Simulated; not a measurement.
`CC1(I)CO1` + H₂ → `IC1CO1` + CH₄ at 700 K and 1 bar (hydrogenolysis of a C–C bond).

Calculated with an electronic-structure code (gas phase, PBE0-D4/def2-TZVP geometries, no zero-point term in ΔE). CCSD(T)/CBS is the MP2 limit (def2-TZVPP, def2-QZVPP) plus CCSD(T) − MP2 in def2-TZVPP, frozen cores. This one scheme is used for every species. def2 core potentials past Kr. For I outer-core shells are correlated without core-valence functions, which leaves a few kJ/mol of doubt a bond.

| species | CCSD(T)/CBS energy (Eh) | H − E (kJ/mol) | S (J/(mol·K)) |
| --- | --- | --- | --- |
| `CC1(I)CO1` | -489.73464 | 264.8 | 428.6 |
| H₂ | -1.17544 | 46.8 | 155.3 |
| `IC1CO1` | -450.46442 | 173.8 | 371.0 |
| CH₄ | -40.46206 | 145.9 | 224.0 |

H − E and S are ideal-gas, rigid-rotor, harmonic terms from PBE0-D4/def2-TZVP, for one conformer and one mirror image of each species. For small species the MP2-based limit differs from directly extrapolated CCSD(T) by up to some mEh (0.8 for H₂); such offsets cancel only in part. 1 Eh = 2625.50 kJ/mol, R = 8.31446 J/(mol·K).

Task: By hand: ΔE, ΔH, ΔS and ΔG.

Result: ΔE = (-450.46442) + (-40.46206) − (-489.73464) − (-1.17544) = -0.01640 Eh = -43.1 kJ/mol. Δ(H − E) = 173.8 + 145.9 − 264.8 − 46.8 = 8.1, so ΔH = -35.0 kJ/mol. ΔS = 371.0 + 224.0 − 428.6 − 155.3 = 11.1 J/(mol·K). ΔG = -35.0 − 700 × (11.1)/1000 = -42.8 kJ/mol.

Task: By hand: the equilibrium constant, and the temperature at which ΔG would vanish if ΔH and ΔS stayed fixed.

Result: log₁₀ K = −ΔG/(RT ln 10) = 3.2. ΔH and −TΔS have one sign here, so there is no such temperature.

The number of gas molecules stays the same, so ΔS is small and ΔH decides. A doubt of 5 kJ/mol in ΔE shifts log₁₀ K by 0.4 here. Other conformers and mirror images would add mixing entropy, several J/(mol·K) or more a flexible species. These are equilibria of isolated gas molecules and say nothing of rates. Largest T1 diagnostic: 0.011 (customary marks: 0.02 for closed shells, 0.045 for open ones).

ΔS is within the doubt of such terms, so its sign, and with it that verdict, could turn.

Wall times of runs on species here (2 to 10 atoms): PBE0-D4/def2-TZVPP single point (4 runs), 0.05 to 3.4 s each on 2 to 4 threads; CCSD(T)/def2-QZVPP single point (2 runs), 0.15 to 4.8 s each on 2 threads; PBE0-D4/def2-TZVP relaxation (4 runs), 0.15 to 31 s each on 2 to 4 threads; MP2/def2-QZVPP single point (2 runs), 19 to 24 s each on 2 to 4 threads; PBE0-D4/def2-TZVP vibrational analysis (4 runs), 0.15 s to 2.8 min each on 2 to 4 threads; CCSD(T)/def2-TZVPP single point (4 runs), 0.1 s to 4.4 min each on 2 to 4 threads. The processor was Arm Neoverse V1 (where recorded). Some hosts were shared, and the program was a development build.
